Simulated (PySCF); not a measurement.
Fill in the blanks.

Species: cyclo-(Cl2SnS)4.
Z-matrix (Å and degrees, PBE0-D3(BJ)/def2-SVP geometry), rows numbered from 1:
```
Sn
Cl  1  2.3292
Cl  1  2.3207  2  109.44
S   1  2.4028  2  108.90  3  -113.77
Sn  4  2.4005  1  100.16  2   -45.74
Cl  5  2.3173  4  111.83  1    93.64
Cl  5  2.3320  4  105.62  1  -148.40
S   5  2.4035  4  115.29  1   -26.72
Sn  8  2.4055  5   97.99  4   -76.31
Cl  9  2.3307  8  106.59  5   150.04
Cl  9  2.3169  8  110.90  5   -92.80
S   9  2.4060  8  115.35  5    28.16
Sn 12  2.4046  9   98.66  8    78.56
Cl 13  2.3197 12  111.32  9    94.66
Cl 13  2.3274 12  105.64  9  -149.14
S  13  2.4098 12  113.28  9   -29.74
```

```tsv
property	level	value
rotational constants A, B, C	PBE0-D3(BJ)/def2-SVP	0.102, 0.100, 0.065 GHz
dipole moment	CAM-B3LYP/def2-SVPD	0.22 D
HOMO energy	CAM-B3LYP/def2-SVPD	?
LUMO energy	CAM-B3LYP/def2-SVPD	-2.87 eV
lowest singlet excitation	TDDFT CAM-B3LYP/def2-SVPD	4.16 eV (298 nm, f = 0.043)
lowest triplet excitation (Tamm–Dancoff)	TDA CAM-B3LYP/def2-SVPD	?
static isotropic polarisability	CAM-B3LYP/def2-SVPD	339.7 au
vertical ionisation energy	ΔSCF CAM-B3LYP/def2-SVPD	10.10 eV
vertical electron affinity	ΔSCF CAM-B3LYP/def2-SVPD	?
isotropic shieldings of nuclei other than C and H, by class	GIAO PBE0/pcSseg-1 (def2-TZVP on Sn)	438 (S4/S8/S12/S16), 758 (Cl2/Cl3/Cl6/Cl7/Cl10/Cl11/Cl14/Cl15) ppm
```

The electronic properties come from PySCF, for the isolated species, density fitting. Atoms past krypton carry effective core potentials; spin–orbit coupling is left out. Atoms bound to Sn lack the heavy atom's spin–orbit term in their shielding, so their NMR values are less reliable. NMR classes are plain means over equivalent atoms (diastereotopic ones count apart unless rotation or inversion swaps them), as if these changed places fast; in this geometry the members of some classes differ.

Task: The HOMO energy?

Result: -9.86 eV.

Task: What is the lowest triplet excitation (Tamm–Dancoff)?

Result: 3.71 eV.

Task: What is the vertical electron affinity?

Result: 2.50 eV.

The dipole matches unit charges of opposite sign 0.05 Å apart (1 e·Å = 4.8032 D). The largest Löwdin shares of the HOMO are 0.41 on S4 and 0.40 on S12. No computed singlet falls in the visible range (750 to 380 nm, 1.65 to 3.26 eV); S1 lies 0.90 eV above its blue end. The vertical singlet–triplet gap S1 − T1 is 0.45 eV (TDDFT singlet less Tamm–Dancoff triplet; S1: HOMO→LUMO, weight 0.68; T1: HOMO−1→LUMO, weight 0.32, beside HOMO−2→LUMO, weight 0.21). The ΔSCF ionisation energy exceeds −ε(HOMO) by 0.24 eV with CAM-B3LYP. The polarisability is 50.34 Å³ as a volume (1 au = 0.148185 Å³).

One conformer stands for the species.

Wall times with 16 atoms in the input: PBE0/pcSseg-1 Sn:def2-TZVP NMR shielding, 6.1 min; PBE0-D3(BJ)/def2-SVP geometry optimisation, 21 min; TDDFT CAM-B3LYP/def2-SVPD, 37 min. They ran on 2 threads of AMD EPYC 7R43. The times give a sense of scale, and aren't a controlled comparison. The hosts were shared, so the times are rough.
